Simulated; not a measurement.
Reaction (ligand exchange at a B–O bond): `FB(Cl)OC(F)(F)F` + `C[SeH]` → `C[Se]B(F)Cl` + `OC(F)(F)F`

Computed with an electronic-structure code on PBE0-D4/def2-TZVP structures; ΔE is electronic, products minus reactants. CCSD(T)/CBS is the MP2 limit (def2-TZVPP, def2-QZVPP) plus CCSD(T) − MP2 in def2-TZVPP, frozen cores. DFT in def2-TZVPP. For Se outer-core shells are correlated without core-valence functions, which leaves a few kJ/mol of doubt a bond. Scalar relativity is left out up to krypton. One conformer a species, not always the lowest.

`FB(Cl)OC(F)(F)F`:

```xyz
8

F    -1.713    0.628   -0.487
B    -1.215   -0.507   -0.054
Cl   -2.243   -1.884    0.190
O     0.116   -0.645    0.217
C     1.025    0.353    0.068
F     0.735    1.395    0.841
F     1.085    0.773   -1.191
F     2.209   -0.112    0.415
```

`C[SeH]`:

Cartesian coordinates in Å:
```
C -0.433 0.318 0.099
Se 1.337 -0.087 -0.608
H -1.184 -0.316 -0.365
H -0.629 1.357 -0.161
H -0.447 0.208 1.181
H 1.355 -1.480 -0.145
```

`C[Se]B(F)Cl`:

```xyz
8

C    -0.274    0.480    1.210
Se   -1.219    0.242   -0.477
B     0.172   -0.555   -1.544
F    -0.109   -0.868   -2.795
Cl    1.788   -0.888   -0.949
H    -0.986    0.935    1.896
H     0.049   -0.485    1.592
H     0.579    1.138    1.066
```

`OC(F)(F)F`:

Cartesian coordinates in Å:
```
O -0.866 -0.248 -0.615
C 0.079 0.149 0.248
F 0.707 -0.884 0.826
F -0.492 0.874 1.191
F 1.028 0.888 -0.342
H -0.456 -0.779 -1.307
```

```
             level  ΔE (kJ/mol)
            PBE-D4         24.8
           PBE0-D4         30.4
          BHLYP-D4         45.3
           ωB97M-V         40.5
          PBE-QIDH         33.3
   CCSD/def2-TZVPP         42.5
CCSD(T)/def2-TZVPP         38.0
    CCSD/CBS(def2)         38.0
```

(1) What does CCSD(T)/CBS give? (Best estimate.)

Largest T1 diagnostic among the species: 0.012.

Results:

(1) The calculation gave: +33.5 kJ/mol. The listed levels differ from it by -8.7, -3.1, 11.8, 7.0, -0.2, 9.0, 4.5, 4.5 kJ/mol.

The D4 term adds −3.7 kJ/mol with B3LYP and −1.7 kJ/mol with PBE0; it sums over pairs of atoms, weighted by their polarisabilities, and B3LYP, whose exchange is more repulsive, gets the larger term. At CCSD(T), def2-SVP lies +19.1 kJ/mol from the extrapolated value and def2-TZVPP +4.4 kJ/mol.

B3LYP here is the variant with VWN-RPA as its local correlation; programs differ in this.

CCSD(T)/CBS has its own doubt, a few kJ/mol and more with outer-core shells, so smaller differences from it don't rank the levels.

Wall-clock times of runs on species here (6 to 8 atoms): PBE-D4/def2-TZVPP single point (4 runs), 1.4 to 3.6 s each on 2 to 4 threads; BHLYP-D4/def2-TZVPP single point (4 runs), 1.6 to 5.5 s each on 2 to 4 threads; B97M-V/def2-TZVPP single point (4 runs), 3.9 to 11 s each on 2 to 4 threads; wB97M-V/def2-TZVPP single point (4 runs), 5.5 to 16 s each on 2 to 4 threads; PBE0-D4/def2-TZVP relaxation (4 runs), 9.5 to 26 s each on 2 to 4 threads, plus one NVIDIA H100 GPU for one of the runs; PBE0-D4/def2-TZVP vibrational analysis (4 runs), 43 s to 1.8 min each on 2 to 4 threads, plus one NVIDIA H100 GPU for one of the runs. They ran on AMD EPYC 7R13 or Intel Xeon Platinum 8581C (where recorded). Some hosts and some GPUs were shared with other jobs. The program was a development build.
